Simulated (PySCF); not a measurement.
Molecule: `C#CC1=CCC1=O`, C$_{6}$H$_{4}$O.

Cartesian coordinates in Å; atom numbers follow the order of the lines, from 1:
```xyz
11

C     2.805    0.871   -0.163
C     1.682    0.459   -0.033
C     0.356    0.046    0.119
C    -0.289   -1.140    0.177
C    -1.667   -0.550    0.352
C    -0.923    0.799    0.283
O    -1.255    1.944    0.339
H     3.789    1.214   -0.279
H     0.040   -2.161    0.120
H    -2.159   -0.753    1.303
H    -2.373   -0.728   -0.459
```

Frames of a GFN2-xTB Langevin trajectory at 400 K; GIAO PBE0/pcSseg-1 shieldings in PySCF, gas phase, non-relativistic; equivalent atoms averaged within each frame.

References, each an isolated molecule treated in the same way: $^{13}$C (186.93 ppm) and $^{1}$H (31.72 ppm) against TMS; H2O for $^{17}$O (336.08 ppm). The references are static minima.

Problem. How do the shifts (ppm) fluctuate along the trajectory?

Solution. 
```tsv
time (fs)	C4	C6	C3	C1	C2	C5	O7	H9	H10/H11	H8
optimised geometry	173.4	189.2	141.9	94.8	76.8	51.8	608.0	8.44	3.30	2.97
250	193.0	188.1	139.1	97.0	79.1	50.2	636.1	9.10	3.47	2.25
425	169.6	195.9	137.6	94.1	75.6	53.5	634.6	8.07	3.82	2.71
625	169.0	195.5	152.2	102.8	76.4	61.7	602.0	8.54	3.85	4.12
800	168.1	202.2	148.6	97.7	84.0	64.2	638.5	8.97	3.46	2.22
1000	166.7	205.0	141.2	103.9	77.3	59.5	634.3	7.96	3.70	3.84
mean of frames	173.3	197.3	143.8	99.1	78.5	57.8	629.1	8.53	3.66	3.03
standard deviation	11.1	6.6	6.3	4.1	3.3	5.8	15.3	0.51	0.18	0.89
```

5 frames give an uncertainty of the mean of about the standard deviation over 2.2 at best, since frames this close in time may not be independent; classical motion lacks zero-point vibration, and the reference would need the same averaging.

Time and hardware: 6 timed runs behind this (PBE0/pcSseg-1 NMR shielding; inputs of 11 atoms) needed 12 to 29 s of wall time each (median 27 s), on one thread of Intel Xeon Platinum 8488C or Intel Xeon at 2.5 GHz. The hosts were shared, so the times are rough.
